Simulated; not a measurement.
Values are calculated unless marked as measured or tabulated.
All-electron atom: neutral lead in [Hg] 6p2 (the NIST ground configuration). Level of theory: Dirac Kohn-Sham, LDA (Slater exchange, Perdew-Wang correlation), spin-unpolarised, spherical densities, finite nucleus; open shells fill j = l - 1/2 first; Fermi nuclear charge, rms radius 5.5012 fm (a radial shooting solver on a logarithmic mesh with Libxc functionals).

Radial electron density D(r) = 4 pi r^2 rho(r):

r (bohr),D(r) (e/bohr)
0.0007229,7.869
0.000862,10.22
0.00102,13.05
0.001216,16.78
0.001438,21.19
0.001702,26.59
0.002029,33.42
0.0024,41.17
0.002839,50.15
0.003386,60.80
0.004005,71.92
0.004776,84.09
0.005649,95.51
0.006683,105.8
0.007969,114.4
0.009427,119.3
0.01115,120.4
0.0133,117.8
0.01573,112.8
0.01876,107.9
0.02219,106.7
0.02625,111.6
0.0313,123.8
0.03702,138.8
0.04415,151.3
0.05222,153.4
0.06178,144.2
0.07367,129.3
0.08714,121.9
0.1031,127.9
0.1229,141.3
0.1454,143.8
0.1734,125.0
0.2051,97.54
0.2426,82.59
0.2893,88.04
0.3422,96.94
0.4049,90.45
0.4828,67.28
0.5711,44.56
0.681,31.15
0.8056,26.27
0.9529,22.72
1.136,17.50
1.344,12.14
1.603,7.746
1.896,4.994
2.243,3.237
2.675,2.012
3.164,1.205
3.743,0.6614
4.463,0.3125
5.279,0.1326
6.295,0.04505
7.447,0.01300
8.809,0.002921
10.5,0.0004448

D(r) has 4 maxima, at r = 0.0108, 0.0494, 0.137, 0.353 bohr, and minima at 0.0213, 0.0878, 0.251 bohr, inside which lie 2.04, 11.01, 30.09 electrons.

Time and hardware: the run behind this took 0.3 s on one thread (processor not recorded).
